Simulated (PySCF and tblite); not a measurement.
The numbers below are computed, except where a source is named.
Conformer ensemble of C₄H₃BrF₄O, numbered as in [F:1]/[C:2]([Br:3])=[CH:4]\[CH2:5][O:6][C:7]([F:8])([F:9])[F:10]

Level: B3LYP-D3(BJ)/def2-SVP//GFN2-xTB, thermal terms from GFN2-xTB, symmetry numbers and mirror pairs counted. Conformers within 2.5 kcal/mol (GFN2-xTB free energy) were kept, 4 at most. GIAO shieldings: WP04/pcSseg-1. Shifts are against TMS (¹H), TMS (¹³C), CFCl3 (¹⁹F) at the same level. Run with PySCF (density fitting) and tblite.

Torsions listed: C2–C4–C5–O6, C4–C5–O6–C7. Of a mirror pair one member is shown.

| conformer | shape | symmetry | E(GFN2) kcal/mol | E(DFT) kcal/mol | G(298.15 K) kcal/mol | weight % | dipole D |
| --- | --- | --- | --- | --- | --- | --- | --- |
| 1 | 134°, 178° | C1 (pair) | 1.22 | 0.34 | 0.00 | 56.8 | 1.99 |
| 2 | -129°, 73° | C1 (pair) | 0.00 | 0.00 | 0.18 | 42.0 | 2.28 |
| 3 | -20°, -82° | C1 (pair) | 1.34 | 2.29 | 2.57 | 0.7 | 3.04 |
| 4 | 0°, 180° | Cs | 2.41 | 2.97 | 2.96 | 0.4 | 2.89 |

Weights (%) against temperature:

```csv
T (K),1,2,3,4,S(mix) cal/mol/K
250,55.5,43.9,0.4,0.2,2.81
298.15,56.8,42.0,0.7,0.4,2.85
350,57.5,40.5,1.3,0.8,2.91
```

Averaged shifts at 298.15 K. ¹H: 5.42 (H4, 1H), 4.87 (H5, 2H) ppm. ¹³C: 171.2 (C2), 135.4 (C7), 116.7 (C4), 68.8 (C5) ppm. ¹⁹F: -67.0 (F1), -72.9 (F8/F9/F10) ppm.

Coordinates of conformer 1 (Å):

```xyz
13

F     2.217    0.070   -1.880
C     2.365   -0.132   -0.574
Br    4.145   -0.511   -0.107
C     1.368   -0.041    0.292
C    -0.037    0.284   -0.099
O    -0.895   -0.641    0.596
C    -2.187   -0.467    0.400
F    -2.869   -1.366    1.090
F    -2.559   -0.584   -0.888
F    -2.628    0.748    0.780
H     1.549   -0.223    1.338
H    -0.288    1.306    0.214
H    -0.185    0.188   -1.180
```

Coordinates of conformer 2 (Å):

```xyz
13

F     1.531    0.489   -2.082
C     1.858    0.234   -0.819
Br    3.546    0.922   -0.366
C     1.087   -0.461    0.002
C    -0.251   -1.012   -0.389
O    -1.275   -0.651    0.556
C    -1.665    0.611    0.535
F    -0.698    1.490    0.863
F    -2.652    0.782    1.401
F    -2.112    1.016   -0.666
H     1.409   -0.628    1.017
H    -0.540   -0.687   -1.394
H    -0.241   -2.103   -0.343
```

The minima are those of GFN2-xTB; planar forms about aryl–S or allylic bonds may be saddles in DFT. Spin–orbit effects of the heavy atoms on shieldings are missing. At a carbon that bears Br the missing effect is some 10 ppm, beside I tens of ppm. Unscaled ¹⁹F shifts at such levels can be off by tens of ppm; differences between conformers or isomers are more reliable. Shifts are unscaled: against experiment ¹³C can be off by 15 ppm or more and ¹H by 0.8 ppm.

Search and properties took 3.1 min on 1 thread of Arm Neoverse V1, on a host shared with other jobs (rough), launched as `OMP_NUM_THREADS=1 python ens_run.py task.json out`.


Conformer gaps in def2-SVP on xTB geometries can be 2 kcal/mol too large for S=O, P=O and other polar bonds.